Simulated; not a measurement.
The numbers below are computed, except where a source is named.
All-electron atom: the plutonium ion Pu86+ in [He] 2s2 2p4 (the NIST ground configuration). Code: a radial shooting solver on a logarithmic mesh with Libxc functionals. Model: scalar-relativistic Kohn-Sham, PBEsol, spin-polarised, spherical densities, finite nucleus; open shells are filled with parallel spins first (spin-orbit coupling, left out, can overturn this in heavy ions); Fermi nuclear charge, rms radius 5.8948 fm.

Normalised radial functions P(r) = r R(r), r in bohr:

```
   r/bohr * 2s up, o 2p up (the largest magnitude, 4.45, reaches the edge; | marks zero, & curves that meet)
 0.000534                             o    *
0.0007354                             o     *
 0.001005                             o       *
 0.001384                             o        *
 0.001905                             |o         *
 0.002624                             |o           *
 0.003585                             | o           *
 0.004936                             |  o           *
 0.006798                             |    o        *
 0.009287                             |       o   *
  0.01279                             |     *     o
  0.01761                          *  |                o
  0.02426               *             |                     o
  0.03314      *                      |                         o
  0.04563  *                          |                         o
  0.06284      *                      |                    o
  0.08585               *             |            o
   0.1182                        *    |    o
   0.1628                            *|o
   0.2242                             &
   0.3063                             &
   0.4218                             &
```

2s up: eigenvalue -32320 eV, 1 radial node at r = 0.0161 bohr, <r> = 0.0544 bohr, 90 % of the charge inside 0.0848 bohr. 2p up: eigenvalue -28372 eV, 0 radial nodes, <r> = 0.0505 bohr, 90 % of the charge inside 0.0824 bohr.

Run time: the calculation behind this took 0.08 s on one thread (processor not recorded).
